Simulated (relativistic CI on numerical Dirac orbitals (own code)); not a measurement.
Ts5+: computed level list

Calculated at this level of theory: Dirac-Coulomb-Breit CI, orbitals from a KLI potential per configuration, model QED, valence Slater integrals scaled by 0.85, P86 correlation energy added to each configuration (own radial code, finite nucleus).

Configuration list (outside the closed core [Rn] 5f14): 6d¹⁰7s², 6d¹⁰7s7p, 6d¹⁰7s7d, 6d⁹7s²6f, 6d⁹7s²7p, 6d¹⁰7s7f, 6d¹⁰7s6f, 6d¹⁰7s8s, 6d¹⁰7s8p, 6d¹⁰7p7d, 6d⁹7s²8s, 6d⁹7s²7d, 6d¹⁰7s9s, 6d¹⁰7s8d, 6d⁹7s²8p, 6d¹⁰7s5g, 6d¹⁰7s9p, 6d¹⁰6f8s, 6d¹⁰6f7d, 6d¹⁰7p², 6d⁹6f7p², 6d⁹7p³, 6d¹⁰6f², 6d⁹6f³, 6d⁹6f²7p, 6d¹⁰7d², 6d⁹6f7d², 6d⁹7p7d², 6d¹⁰6f7p, 6d¹⁰7f², 6d⁹6f7f², 6d⁹7p7f², 6d¹⁰7p7f, 6d⁹6f7p7f, 6d⁹7p²7f, 6d¹⁰8s², 6d⁹6f8s², 6d⁹7p8s². Double excitations out of closed p, d and f shells are left out; levels of such configurations are missing from the list, as are those of other unlisted configurations, and high levels can miss mixing partners. These lack a partner that the ground configuration has and come out too high: 6d⁹7s²8s, 6d⁹7s²7d, 6d⁹7s²8p.

| No. | Configuration | Term | J | E (eV) | % | Next component (%) | Landé g |
| --- | --- | --- | --- | --- | --- | --- | --- |
| 1 | 6d¹⁰7s² | ¹S | 0 | 0.0000 | 99 | 1 6d¹⁰7p² ¹S |  |
| 2 | 6d¹⁰7s7p | ³P° | 0 | 11.4068 | 99 |  |  |
| 3 | 6d¹⁰7s7p | ³P° | 1 | 12.4605 | 74 | 24 ¹P° | 1.370 |
| 4 | 6d⁹7s²7p | ³P° | 2 | 20.0524 | 52 | 30 ³D° | 1.318 |
| 5 | 6d⁹7s²7p | ³F° | 3 | 20.5789 | 46 | 33 ¹F° | 1.107 |
| 6 | 6d¹⁰7s7p | ³P° | 2 | 24.7355 | 94 | 2 6d⁹7s²7p ³D° | 1.475 |
| 7 | 6d¹⁰7s7p | ¹P° | 1 | 25.8759 | 61 | 24 ³P° | 1.098 |
| 8 | 6d⁹7s²7p | ³F° | 2 | 26.1265 | 75 | 17 ¹D° | 0.770 |
| 9 | 6d⁹7s²7p | ³D° | 1 | 27.6533 | 44 | 22 ³P° | 0.895 |
| 10 | 6d¹⁰7p² | ³P | 0 | 28.9880 | 71 | 28 ¹S |  |
| 11 | 6d⁹7s²7p | ³F° | 4 | 33.2900 | 97 | 2 6d¹⁰7s6f ³F° | 1.250 |
| 12 | 6d⁹7s²7p | ¹D° | 2 | 33.8145 | 49 | 37 ³P° | 1.202 |
| 13 | 6d⁹7s²7p | ¹P° | 1 | 34.0775 | 61 | 33 ³P° | 1.148 |
| 14 | 6d⁹7s²7p | ³D° | 3 | 34.2712 | 71 | 26 ¹F° | 1.240 |
| 15 | 6d⁹7s²7p | ³P° | 0 | 38.9296 | 99 | 1 6d⁹7p³ ³P° |  |
| 16 | 6d¹⁰7s6f | ³F° | 3 | 39.0264 | 58 | 19 6d⁹7s²7p ³F° | 1.076 |
| 17 | 6d¹⁰7s6f | ³F° | 2 | 39.3423 | 86 | 8 6d⁹7s²7p ³D° | 0.724 |
| 18 | 6d¹⁰7s6f | ³F° | 4 | 39.6108 | 97 | 2 6d⁹7s²7p ³F° | 1.250 |
| 19 | 6d⁹7s²7p | ³D° | 1 | 39.7093 | 46 | 43 ³P° | 0.986 |
| 20 | 6d¹⁰7s8s | ³S | 1 | 39.7413 | 63 | 36 6d¹⁰7p² ³P | 1.800 |
| 21 | 6d¹⁰7p² | ¹D | 2 | 39.8771 | 43 | 38 6d¹⁰7s7d ¹D | 1.095 |
| 22 | 6d¹⁰7s6f | ³F° | 3 | 40.1072 | 39 | 31 6d⁹7s²7p ³F° | 1.074 |
| 23 | 6d⁹7s²7p | ³D° | 2 | 40.2573 | 46 | 19 ¹D° | 1.008 |
| 24 | 6d¹⁰7s6f | ¹F° | 3 | 40.5914 | 96 | 1 6d⁹7s²7p ³F° | 1.002 |
| 25 | 6d¹⁰7s7d | ³D | 1 | 40.6052 | 50 | 25 6d¹⁰7p² ³P | 1.114 |
| 26 | 6d¹⁰7s8s | ¹S | 0 | 40.7963 | 99 |  |  |
| 27 | 6d¹⁰7s7d | ³D | 2 | 40.9073 | 86 | 8 ¹D | 1.156 |
| 28 | 6d¹⁰7s7d | ³D | 1 | 40.9397 | 48 | 39 6d¹⁰7p² ³P | 1.088 |
| 29 | 6d¹⁰7s7d | ³D | 3 | 41.8035 | 99 |  | 1.334 |
| 30 | 6d¹⁰7s7d | ¹D | 2 | 42.9453 | 53 | 17 6d¹⁰7p² ¹D | 1.100 |

Energies count from the lowest computed level; ° marks odd parity.

The mean weight of the leading LS term, summed over parents, in these 30 levels is 70 %, and that of the leading jj configuration (from the same eigenvectors) 84 %, so jj coupling describes them better and the LS labels are nominal.

At this charge configurations can still be misplaced by up to about 7 % of their energy. Levels and lines within the n = 5 or 6 shells can be off by up to 10 % or somewhat more, and those that change n by about 2 %, since core polarisation is missing.

LS names give the leading component of a level, which can be under half, so a name can repeat, a term be missing and a line seem to break the LS rules.

Time and hardware: the calculation behind this took 19 s of wall time on one thread of Intel Xeon Platinum 8259CL (Skylake/Cascade Lake). The host was shared with other jobs, which can slow a run.
